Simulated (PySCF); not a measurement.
## Working with the constants of AsAt

CAM-B3LYP constants of AsAt, ³Σ⁻ (triplet), unpaired electrons π ↑↑ (PySCF, scalar-relativistic core potentials, basis sets As def2-SVP, At def2-SVP with ECP60; masses 74.9216 and 209.9871 u):

- ωe: 228.3 cm⁻¹
- ωexe: 0.491 cm⁻¹
- Be: 0.045123 cm⁻¹
- αe: 0.000130 cm⁻¹
- De to As + At: 2.01 eV

What force constant and bond length do these constants imply?

Reduced mass μred = 55.220 u; k = 5.8918×10⁻⁷·μred·ωe² (u, cm⁻¹, mdyn/Å) = 1.70 mdyn/Å; Re = √(16.8576/(μred·Be)) (u, cm⁻¹, Å) = 2.601 Å.

Estimate the centrifugal constant D from the Kratzer relation and find the Dunham coefficient a1.

D = 4Be³/ωe² = 7.05e-09 cm⁻¹; a1 = −1 − αeωe/(6Be²) = -3.43.

Spin–orbit coupling is left out, which matters for elements this heavy, above all for dissociation energies. The state was picked by a PBE0 search and need not be the measured ground state.
